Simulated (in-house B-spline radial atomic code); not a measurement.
Ionisation energies along the 34-electron series, configuration [Ar] 3d10 4s2 4p4, as differences of self-consistent energies. NIST's values go from ground level to ground level; the uncertainty of those that are theory runs from under 0.1 % in few-electron ions to several per cent in heavy many-electron ones. Computed with an all-electron radial atomic-structure program (B-spline basis): non-relativistic Hartree-Fock, average of the configuration, point nuclei.

This level leaves out relativity, spin-orbit splitting included, which matters for heavy ions.

```tsv
ion	configuration after	ionisation energy (eV)	IE/(q+1)² (eV)	-ε less Coulomb ΔSCF (eV)	tabulated value (eV)	computed minus tabulated (eV)
Ac55+	[Ar] 3d10 4s2 4p3	3344.7	1.0665	0.50993	3409	-64
Th56+	[Ar] 3d10 4s2 4p3	3453.4	1.0629	0.51054	3522	-69
Pa57+	[Ar] 3d10 4s2 4p3	3563.9	1.0594	0.51114	3637	-73
U58+	[Ar] 3d10 4s2 4p3	3676.1	1.056	0.51173	3753	-77
Np59+	[Ar] 3d10 4s2 4p3	3789.9	1.0528	0.5123	3872	-82
Pu60+	[Ar] 3d10 4s2 4p3	3905.5	1.0496	0.51287	3993	-87
Am61+	[Ar] 3d10 4s2 4p3	4022.8	1.0465	0.51343	4115	-92
Cm62+	[Ar] 3d10 4s2 4p3	4141.8	1.0435	0.51399	4239	-97
Bk63+	[Ar] 3d10 4s2 4p3	4262.4	1.0406	0.51453	4365	-103
Cf64+	[Ar] 3d10 4s2 4p3	4384.8	1.0378	0.51506	4494	-109
```

Run times: 20 timed runs behind this needed 0.04 to 0.14 s of wall time each (median 0.07 s), on one thread (processor not recorded).
